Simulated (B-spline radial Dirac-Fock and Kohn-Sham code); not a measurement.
**Fr⁺: non-radiative channels of the 4s vacancy**

System: francium as Fr⁺ in the configuration [Xe] 4f14 5d10 6s2 6p6.

Method: a relativistic independent-particle model: LDA orbitals of the hole state, radiative multipoles to third order, Auger rates from the Coulomb interaction with a continuum orbital, Dirac-Fock energies. Computed with a radial atomic solver. Kinetic energies are configuration averages from the vacuum level; the two-hole energies are estimated from single-hole states.

```
transition  kinetic energy (eV)  width (meV)  share (%)
   N1-N3O1                42.59          857        6.2
   N1-N2O4                54.96         1210        8.7
   N1-N2O5                60.14         1900       13.7
   N1-N3O2                99.33         1010        7.3
   N1-N3O3                136.9          993        7.1
   N1-N3O4                222.8          853        6.1
   N1-N3O5                228.3         1070        7.7
   N1-N5O1                311.8          439        3.2
   N1-N6O1                625.2          364        2.6
   N1-N7O1                632.6          473        3.4
```

Coster-Kronig rates are the weakest part of this model and often come out 1.5 to 2.5 times too large. The listed channels hold 66 % of the non-radiative rate. Summed by principal shells, of 13.9 eV in all: NNO 77.5 %, NNN 11.7 %, NNP 8.4 %, NOO 2.0 %, NOP 0.4 %.
